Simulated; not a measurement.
Reactions of C₂H₆BFO (`BC(O)CF`).

Isolated molecules relaxed with PBE0-D4/def2-TZVP; ΔE leaves out vibrations. CCSD(T)/CBS adds triple-zeta CCSD(T) − MP2 to the extrapolated MP2 energy (def2 sets, frozen cores). This one scheme is used for every species. DFT in def2-TZVPP. For Ga outer-core shells are correlated without core-valence functions, which leaves a few kJ/mol of doubt a bond. Scalar relativity is left out up to krypton. One conformer a species, not always the lowest. Close contacts that the SMILES don't draw, and that count in the energies: O···B 1.70 Å in `BC(O)CF`; B···O 1.70 Å in `OCBCF`; O···B 1.68 Å in `BCO`; O···B 1.68 Å in `BC(O)CO`.

```
                                                          reaction  ωB97X-V (kJ/mol)  CCSD(T)/CBS(def2) (kJ/mol)
                                               `BC(O)CF` → `OCBCF`               -21                         -21
                                 `BC(O)CF` + BH₃ → `BC(B)CF` + H₂O              -114                        -125
                                       `BC(O)CF` → `[CH]F` + `BCO`               381                         375
                                 `BC(O)CF` + H₂O → `BC(O)CO` + H–F               -10                         -14
                           `BC(O)CF` + `OBCl` → `BC(O)OBCl` + `CF`                43                          48
`BC(O)CF` + `[OH][Ga]([OH])[F]` → `[BH2][Ga]([OH])[F]` + `OC(O)CF`                76                          82
                   `BC(O)CF` + `B[SiH2]C` → `B[SiH2]B` + `CC(O)CF`                26                          25
                                               `BC(O)CF` → `CCOBF`              -381                        -389
                                 `BC(O)CF` + H₂O → `OC(O)CF` + BH₃                31                          43
              `BC(O)CF` + `[F][AlH][SH]` → `FC[S][AlH][F]` + `BCO`                 7                           6
```

Largest T1 diagnostic: 0.018, for `[CH]F`.

Wall times of runs on species here (2 to 12 atoms): PBE0-D4/def2-TZVPP single point (21 runs), 0.15 to 5.5 s each; wB97X-V/def2-TZVPP single point (21 runs), 0.4 to 14 s each; PBE0-D4/def2-TZVP relaxation (21 runs), 0.76 s to 2.6 min each; CCSD(T)/def2-TZVPP single point (21 runs), 0.25 s to 3.4 min each; PBE0-D4/def2-TZVP vibrational analysis (20 runs), 0.8 s to 3.1 min each. They ran on 2 to 4 threads of various Arm Neoverse and Intel Xeon processors (where recorded). Some hosts were shared, so the times are rough. The program was a development build.
